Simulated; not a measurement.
Removal energies from the astatine ion At9+, [Xe] 4f14 5d8, by Delta-SCF beside the eigenvalue of the level emptied. Method: scalar-relativistic Kohn-Sham, BLYP, spin-polarised, spherical densities, finite nucleus; Fermi nuclear charge, rms radius of each element as measured or else 0.836 A^(1/3) + 0.57 fm; computed with a radial shooting solver on a logarithmic mesh with Libxc functionals. Open shells are filled with parallel spins first.

| removed from | final configuration | Delta-SCF (eV) | -eigenvalue (eV) |
|---|---|---|---|
| 5d | [Xe] 4f14 5d7 | 172.05 | 162.03 |
| 5p | [Kr] 4d10 4f14 5s2 5p5 5d8 | 254.52 | 243.19 |
| 5s | [Kr] 4d10 4f14 5s1 5p6 5d8 | 326.79 | 314.49 |
| 4f | [Xe] 4f13 5d8 | 346.15 | 326.52 |

Cost: 5 timed runs behind this took 0.2 to 0.21 s of wall time each (median 0.21 s), on one thread (processor not recorded).
